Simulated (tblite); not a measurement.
Species: C7H11NSi2.
Geometry (GFN2-xTB, Å), atoms numbered from 1 in this order:
```xyz
21
C7H11NSi2 angstrom
C     -3.4614    0.2015    0.1051
C     -2.5287    0.9484   -0.5975
C     -1.1880    0.6408   -0.4494
C     -0.8139   -0.4020    0.3944
Si     0.9924   -0.8840    0.6671
C      2.0849    0.6490    1.0691
Si     2.9091    0.6082   -0.6620
C      1.9566   -1.0233   -0.9931
N     -1.7170   -1.1141    1.0628
C     -2.9958   -0.8192    0.9205
H     -4.5183    0.4056    0.0236
H     -2.8451    1.7542   -1.2459
H     -0.4272    1.1974   -0.9767
H      1.0618   -2.0219    1.5821
H      2.7838    0.4765    1.8828
H      1.5475    1.5616    1.3133
H      4.3684    0.4892   -0.6614
H      2.5110    1.7218   -1.5302
H      1.3488   -1.0442   -1.8939
H      2.6040   -1.8946   -1.0379
H     -3.6817   -1.4340    1.4910
```

All values are computed: GFN2-xTB (tblite) harmonic vibrations without scaling, gas phase. The method is semi-empirical: single wavenumbers can be off by several per cent or more. Modes of hydrogen on silicon can be 10 to 20 % off. One conformer, not necessarily the lowest.

Harmonic wavenumbers (cm⁻¹): 25.1, 44.7, 78.1, 124.1, 187.4, 209.0, 350.3, 352.1, 404.5, 408.1, 441.6, 486.2, 532.1, 593.2, 598.9, 599.4, 611.6, 673.3, 679.0, 699.1, 703.3, 731.1, 744.3, 758.4, 768.3, 796.2, 894.3, 912.3, 917.3, 935.7, 952.8, 1002.2, 1077.6, 1087.6, 1094.2, 1120.1, 1166.2, 1175.8, 1243.7, 1273.6, 1396.7, 1435.1, 1465.4, 1466.4, 1554.2, 1573.4, 2214.2, 2245.4, 2271.5, 3006.5, 3009.5, 3018.7, 3019.6, 3040.8, 3057.0, 3075.8, 3086.6.

A = 2464, B = 553.4, C = 504.4 MHz; mass 165.043 u (most abundant isotopes); point group Cs, symmetry number 1.

**Question.** Zero-point energy?

**Answer.** ½Σν̃ = 33695 cm⁻¹ = 96.34 kcal/mol.

**Question.** What is S at 298.15 K and 1 bar for an ideal gas of classical rigid rotors and harmonic oscillators?

**Answer.** Translation 41.24, rotation 30.53, vibration 34.32: S = 106.1 cal/(mol K).

**Question.** And Cp and H(298.15 K) − H(0)?

**Answer.** Cp = 45.67 cal/(mol K), of which vibrations give 37.73 (their classical limit is 57 R = 113.3); H(298.15 K) − H(0) = 7.65 kcal/mol without the zero-point energy, 5.28 from vibrations.

**Question.** What must be added to the electronic energy to get the Gibbs energy at 298.15 K and 1 bar?

**Answer.** ZPE + [H(298.15 K) − H(0)] − T·S = 96.34 + 7.65 − 31.63 = 72.36 kcal/mol.

**Question.** How do the functions run with temperature in this model?

**Answer.** 
```csv
T (K),S (cal/(mol K)),Cp (cal/(mol K)),H − H(0) (kcal/mol),G − H(0) (kcal/mol),ln q(vib)
50,63.0,14.1,0.55,-2.59,1.14
100,74.2,18.8,1.38,-6.04,2.66
373.15,117.4,55.2,11.44,-32.36,10.63
500,135.4,68.1,19.31,-48.42,14.55
750,166.5,84.7,38.59,-86.28,22.09
1000,192.4,95.0,61.13,-131.23,29.08
```

q(vib) and H(0) count from the zero-point level.

**Question.** Blend soft modes into free rotors: weight 1/[1 + (100 cm⁻¹/ν̃)⁴] for the oscillator and the rest for a rotor with moment μB/(μ + B), μ = h/(8π²ν), B = 10⁻⁴⁴ kg m². What vibrational entropy results?

**Answer.** 30.33 cal/(mol K) in place of 34.32, which changes −T·S at 298.15 K by +1.19 kcal/mol.

Hindered rotation and anharmonicity are outside this model. Other conformers, if any are populated, would add a mixing term that is left out.

Timing: the GFN2-xTB harmonic vibrations run behind this (21 atoms in its input) took 0.95 s of wall time on one thread of AMD EPYC 9R45. The host was shared with other jobs, which can slow a run.
